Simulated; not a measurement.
The numbers below are computed, except where a source is named.
The curium ion Cm4+, 92 electrons, occupied as [Hg] 5f(5/2: 6, 7/2: 1) 6p(1/2: 2, 3/2: 3) (not the ground configuration).

Code: a radial shooting solver on a logarithmic mesh with Libxc functionals. Model: Dirac Kohn-Sham, relativistic LDA (MacDonald-Vosko exchange, VWN5 correlation), spin-unpolarised, spherical densities, finite nucleus; Fermi nuclear charge, rms radius 5.8153 fm.

Energy parts (Ry):
| part | energy |
|---|---|
| total | -62483.1088 |
| kinetic | 77874.0577 |
| electron-nucleus | -162433.1346 |
| Hartree | 22918.7714 |
| exchange-correlation | -842.8033 |

Orbitals (lengths in bohr, moments of r in powers of bohr; r(max) is where P^2 peaks):
orbital  occ.  eigenvalue (Ry)    r(max)
1s1/2       2        -9361.180  0.007561
2s1/2       2        -1781.198   0.04571
2p1/2       2        -1722.846   0.03221
2p3/2       4        -1380.274   0.04163
3s1/2       2        -458.3634    0.1292
3p1/2       2        -431.2421    0.1191
3p3/2       4        -351.3142    0.1378
3d3/2       4        -308.1831    0.1054
3d5/2       6        -292.2533    0.1103
4s1/2       2        -121.8330    0.2866
4p1/2       2        -109.3354    0.2819
4p3/2       4        -88.01316    0.3176
4d3/2       4        -68.06041    0.3043
4d5/2       6        -64.17118    0.3144
4f5/2       6        -37.76007    0.2641
4f7/2       8        -36.70504    0.2684
5s1/2       2        -29.88331    0.5879
5p1/2       2        -24.83664    0.6017
5p3/2       4        -19.48994    0.6743
5d3/2       4        -12.05617    0.7198
5d5/2       6        -11.25323    0.7432
6s1/2       2         -6.79098     1.235
6p1/2       2         -5.26370     1.335
6p3/2       3         -4.33656     1.524
5f5/2       6         -3.27547    0.9092
5f7/2       1         -3.16769    0.9269

The highest occupied level is 5f7/2 at -43.099 eV. The density falls to 0.001 e/bohr^3 at r = 3.30 bohr. Summed over all electrons, <r^2> = 45.54 bohr^2, which gives a Langevin (diamagnetic) susceptibility term of -36.1 x 10^-6 cm^3/mol. The electron density at the nucleus is 8.509e+06 e/bohr^3.

Time and hardware: the run behind this took 0.19 s (wall time) on one thread (processor not recorded).
